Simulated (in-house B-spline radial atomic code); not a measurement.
The outermost shell (largest non-relativistic mean radius) with and without relativity; Dirac values are averaged over j. Computed with an all-electron radial atomic-structure program (B-spline basis): non-relativistic Hartree-Fock and Dirac-Hartree-Fock, averages of the configuration (point nuclei without relativity, finite nuclei with it).

```json
{"ion": "Pa3+", "configuration": "[Rn] 5f2", "outermost shell": "6p", "radius non-relativistic (bohr)": "1.9079", "radius Dirac (bohr)": "1.8206", "radius change (%)": "-4.5747", "level non-relativistic (eV)": "-47.898", "level Dirac (eV)": "-50.343", "spin-orbit splitting (eV)": "9.2279"}
{"ion": "U3+", "configuration": "[Rn] 5f3", "outermost shell": "6p", "radius non-relativistic (bohr)": "1.872", "radius Dirac (bohr)": "1.779", "radius change (%)": "-4.9665", "level non-relativistic (eV)": "-48.921", "level Dirac (eV)": "-51.801", "spin-orbit splitting (eV)": "10.004"}
{"ion": "Np3+", "configuration": "[Rn] 5f4", "outermost shell": "6p", "radius non-relativistic (bohr)": "1.8392", "radius Dirac (bohr)": "1.7413", "radius change (%)": "-5.3266", "level non-relativistic (eV)": "-49.872", "level Dirac (eV)": "-53.16", "spin-orbit splitting (eV)": "10.803"}
{"ion": "Pu3+", "configuration": "[Rn] 5f5", "outermost shell": "6p", "radius non-relativistic (bohr)": "1.809", "radius Dirac (bohr)": "1.7065", "radius change (%)": "-5.6665", "level non-relativistic (eV)": "-50.763", "level Dirac (eV)": "-54.447", "spin-orbit splitting (eV)": "11.626"}
{"ion": "Am3+", "configuration": "[Rn] 5f6", "outermost shell": "6p", "radius non-relativistic (bohr)": "1.7808", "radius Dirac (bohr)": "1.6741", "radius change (%)": "-5.9928", "level non-relativistic (eV)": "-51.606", "level Dirac (eV)": "-55.679", "spin-orbit splitting (eV)": "12.48"}
{"ion": "Cm3+", "configuration": "[Rn] 5f7", "outermost shell": "6p", "radius non-relativistic (bohr)": "1.7545", "radius Dirac (bohr)": "1.6438", "radius change (%)": "-6.3099", "level non-relativistic (eV)": "-52.406", "level Dirac (eV)": "-56.867", "spin-orbit splitting (eV)": "13.369"}
{"ion": "Bk3+", "configuration": "[Rn] 5f8", "outermost shell": "6p", "radius non-relativistic (bohr)": "1.7298", "radius Dirac (bohr)": "1.6153", "radius change (%)": "-6.6209", "level non-relativistic (eV)": "-53.171", "level Dirac (eV)": "-58.023", "spin-orbit splitting (eV)": "14.295"}
{"ion": "Cf3+", "configuration": "[Rn] 5f9", "outermost shell": "6p", "radius non-relativistic (bohr)": "1.7065", "radius Dirac (bohr)": "1.5882", "radius change (%)": "-6.9278", "level non-relativistic (eV)": "-53.903", "level Dirac (eV)": "-59.153", "spin-orbit splitting (eV)": "15.262"}
{"ion": "Es3+", "configuration": "[Rn] 5f10", "outermost shell": "6p", "radius non-relativistic (bohr)": "1.6844", "radius Dirac (bohr)": "1.5626", "radius change (%)": "-7.2324", "level non-relativistic (eV)": "-54.608", "level Dirac (eV)": "-60.264", "spin-orbit splitting (eV)": "16.274"}
{"ion": "Fm3+", "configuration": "[Rn] 5f11", "outermost shell": "6p", "radius non-relativistic (bohr)": "1.6634", "radius Dirac (bohr)": "1.5381", "radius change (%)": "-7.5358", "level non-relativistic (eV)": "-55.287", "level Dirac (eV)": "-61.36", "spin-orbit splitting (eV)": "17.335"}
{"ion": "Md3+", "configuration": "[Rn] 5f12", "outermost shell": "6p", "radius non-relativistic (bohr)": "1.6434", "radius Dirac (bohr)": "1.5146", "radius change (%)": "-7.839", "level non-relativistic (eV)": "-55.944", "level Dirac (eV)": "-62.447", "spin-orbit splitting (eV)": "18.447"}
{"ion": "No3+", "configuration": "[Rn] 5f13", "outermost shell": "6p", "radius non-relativistic (bohr)": "1.6244", "radius Dirac (bohr)": "1.4921", "radius change (%)": "-8.1428", "level non-relativistic (eV)": "-56.581", "level Dirac (eV)": "-63.528", "spin-orbit splitting (eV)": "19.616"}
{"ion": "Lr3+", "configuration": "[Rn] 5f14", "outermost shell": "6p", "radius non-relativistic (bohr)": "1.6061", "radius Dirac (bohr)": "1.4704", "radius change (%)": "-8.4476", "level non-relativistic (eV)": "-57.199", "level Dirac (eV)": "-64.607", "spin-orbit splitting (eV)": "20.844"}
{"ion": "Rf3+", "configuration": "[Rn] 5f14 7s1", "outermost shell": "7s", "radius non-relativistic (bohr)": "3.2751", "radius Dirac (bohr)": "2.7935", "radius change (%)": "-14.705", "level non-relativistic (eV)": "-26.044", "level Dirac (eV)": "-30.696", "spin-orbit splitting (eV)": "-"}
{"ion": "Db3+", "configuration": "[Rn] 5f14 6d2", "outermost shell": "6d", "radius non-relativistic (bohr)": "2.0028", "radius Dirac (bohr)": "2.0719", "radius change (%)": "3.4544", "level non-relativistic (eV)": "-33.825", "level Dirac (eV)": "-31.835", "spin-orbit splitting (eV)": "1.1928"}
{"ion": "Sg3+", "configuration": "[Rn] 5f14 6d3", "outermost shell": "6d", "radius non-relativistic (bohr)": "1.9191", "radius Dirac (bohr)": "1.9807", "radius change (%)": "3.2093", "level non-relativistic (eV)": "-35.776", "level Dirac (eV)": "-33.711", "spin-orbit splitting (eV)": "1.4716"}
```

Cost: 32 timed runs behind this took 0.11 to 3.3 s of wall time each (median 0.77 s), on one thread (processor not recorded).
